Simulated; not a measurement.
One change: `OB(Cl)C=S` becomes `C[SiH2]B(O)Cl`.

PBE0-D4/def2-TZVP geometries, multiplicity 1. Each molecule was computed in one conformer, which needn't be the lowest.

```json
{"property": "HOMO energy (ωB97M-V/def2-TZVPP) / eV", "`OB(Cl)C=S`": "-9.42"}
{"property": "HOMO–LUMO gap (PBE0/def2-TZVPP) / eV", "`OB(Cl)C=S`": "3.68"}
{"property": "HOMO energy (PBE/def2-TZVPP) / eV", "`OB(Cl)C=S`": "-5.97"}
{"property": "size of the dipole moment (B3LYP/def2-TZVPP) / D", "`OB(Cl)C=S`": "1.20"}
{"property": "size of the dipole moment (ωB97M-V/def2-TZVPP) / D", "`OB(Cl)C=S`": "1.22"}
{"property": "HOMO–LUMO gap (PBE/def2-TZVPP) / eV", "`OB(Cl)C=S`": "1.56"}
```

Give the same properties after the change, and the shifts. (An estimate is asked.)

The calculation gave: 
```csv
property,`C[SiH2]B(O)Cl`,shift
HOMO energy (ωB97M-V/def2-TZVPP) / eV,-10.11,-0.69
HOMO–LUMO gap (PBE0/def2-TZVPP) / eV,6.93,3.25
HOMO energy (PBE/def2-TZVPP) / eV,-6.68,-0.71
size of the dipole moment (B3LYP/def2-TZVPP) / D,2.05,0.85
size of the dipole moment (ωB97M-V/def2-TZVPP) / D,2.08,0.86
HOMO–LUMO gap (PBE/def2-TZVPP) / eV,4.74,3.18
```

With PBE0 the HOMO falls by 0.72 eV and the LUMO rises by 2.53 eV, so the gap widens by about 3.25 eV. PBE moves the HOMO by -0.71 eV and ωB97M-V by -0.69 eV. Dipoles are sizes alone; their direction can turn.

B3LYP here is the variant with VWN-RPA as its local correlation; programs differ in this.

Positive LUMOs are unbound, so they and the gaps depend on the basis.

Wall-clock times of runs on species here (7 to 11 atoms): PBE0-D4/def2-TZVPP single point (2 runs), 2.5 to 4 s each on 2 to 4 threads; B97M-V/def2-TZVPP single point, 12 s on 2 threads; PBE0-D4/def2-TZVP relaxation (2 runs), 26 to 40 s each on 2 to 4 threads; PBE0-D4/def2-TZVP vibrational analysis, 2.4 min on 2 threads. They ran on Arm Neoverse V1 or Arm Neoverse V2. The hosts were shared, so the times are rough. The program was a development build.
